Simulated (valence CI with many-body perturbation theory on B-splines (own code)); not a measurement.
# Level structure of Pa⁶⁹⁺

Method: configuration interaction combined with many-body perturbation theory (CI+MBPT): four valence electrons over a frozen Dirac-Fock core [Ar], a basis of 7 s, 7 p, 8 d, 6 f, 4 g, 1 h functions for each j, with the one-electron correlation potential Σ1, the two-electron term Σ2, the three-electron term Σ3, Breit, model QED; selected CI, second order for the rest, scaled by the run's own slope (own B-spline code, finite nucleus).

No measured spectrum was set against this ion. As an estimate, large intervals hold to a few tenths of a per cent, small ones and those within an open d or f shell to about a per cent. The list stops below the first excitations out of the core. Only levels of the ground parity were solved; by the run's estimate the other parity begins above the list, which can be wrong where configurations are misplaced.

Levels 1 to 5 of 5, with energies above the lowest level, (3d3/2^4) J=0. "Leading %" is the weight of the configuration and term that name the level; weights of strongly mixed levels are sums over their largest components and can fall short, so below about 35 % the name and the second component can differ from the true leading terms, or belong to a minority configuration. In the jj column 3d3/2^4 stands for four electrons in 3d with j = 3/2. Lifetimes count E1, E2, E3, M1 and M2 decay at the calculated energies, and are blank where another channel may lead or the interval is too uncertain; long ones can be off by a factor of two.

| No. | Configuration | Term | J | E (eV) | Leading % | g | Lifetime | Leading jj |
| --- | --- | --- | --- | --- | --- | --- | --- | --- |
| 1 | 3d4 | 3P | 0 | 0.00 | 62 |  |  | 3d3/2^4 (100 %) |
| 2 | 3d4 | 5D | 1 | 181.58 | 52 | 1.483 | 14.1 ns | 3d3/2^3 3d5/2 (100 %) |
| 3 | 3d4 | 3F | 4 | 195.63 | 27 | 1.040 |  | 3d3/2^3 3d5/2 (100 %) |
| 4 | 3d4 | 5D | 2 | 202.31 | 23 | 1.158 | 13.1 μs | 3d3/2^3 3d5/2 (99 %) |
| 5 | 3d4 | 3F | 3 | 206.11 | 32 | 1.079 |  | 3d3/2^3 3d5/2 (99 %) |

The ionisation energy to 3d3 2D_3/2 of the next ion comes out as 8412.5 eV (NIST: 8410 ± 50 eV (theoretical)). All 5 levels together are meant to be complete up to 319.43 eV.

Cost: the calculation behind this needed 22 s of wall time on one thread of Arm Neoverse V1. The host was shared with other jobs.
